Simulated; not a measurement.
Hs III, configuration [Rn] 5f14 6d5 7s1 (the NIST ground configuration). Calculated with a radial shooting solver on a logarithmic mesh with Libxc functionals: Dirac Kohn-Sham, HCTH/407, spin-unpolarised, spherical densities, finite nucleus; open shells are shared between the two j in proportion to 2j + 1; Fermi nuclear charge, rms radius 5.97 fm (estimated from 0.836 A^(1/3) + 0.57 fm).

Unscreened Slater integrals over Kohn-Sham orbitals (eV). Large and small components are both included. Empty in this configuration: 7p1/2.

integral,value
"F0(6d5/2,6d5/2)",12.762
"F2(6d5/2,6d5/2)",6.7907
"F4(6d5/2,6d5/2)",4.5347
"F0(6d5/2,7s1/2)",10.849
"G2(6d5/2,7s1/2)",4.1312
"F0(6d5/2,6d3/2)",13.148
"F2(6d5/2,6d3/2)",6.9786
"G2(6d5/2,6d3/2)",6.9474
"G4(6d5/2,6d3/2)",4.6454
"F0(6d5/2,6p3/2)",14.671
"F2(6d5/2,6p3/2)",7.2089
"G1(6d5/2,6p3/2)",8.2128
"G3(6d5/2,6p3/2)",5.1513
"F0(6d5/2,7p1/2)",9.6105
"G3(6d5/2,7p1/2)",2.3717
"F0(7s1/2,7s1/2)",9.8083
"F0(7s1/2,6d3/2)",11.048
"G2(7s1/2,6d3/2)",3.7364
"F0(7s1/2,6p3/2)",11.764
"G1(7s1/2,6p3/2)",1.7515
"F0(7s1/2,7p1/2)",8.9331
"G1(7s1/2,7p1/2)",5.9465
"F0(6d3/2,6d3/2)",13.579
"F2(6d3/2,6d3/2)",7.2349
"F0(6d3/2,6p3/2)",15.315
"F2(6d3/2,6p3/2)",7.7758
"G1(6d3/2,6p3/2)",9.2849
"G3(6d3/2,6p3/2)",5.8119
"F0(6d3/2,7p1/2)",9.7399
"G1(6d3/2,7p1/2)",2.8875
"F0(6p3/2,6p3/2)",18.137
"F2(6p3/2,6p3/2)",9.9416
"F0(6p3/2,7p1/2)",10.198
"G2(6p3/2,7p1/2)",0.85781
"F0(7p1/2,7p1/2)",8.2973

Timing: the run behind this took 0.3 s of wall time on one thread (processor not recorded).
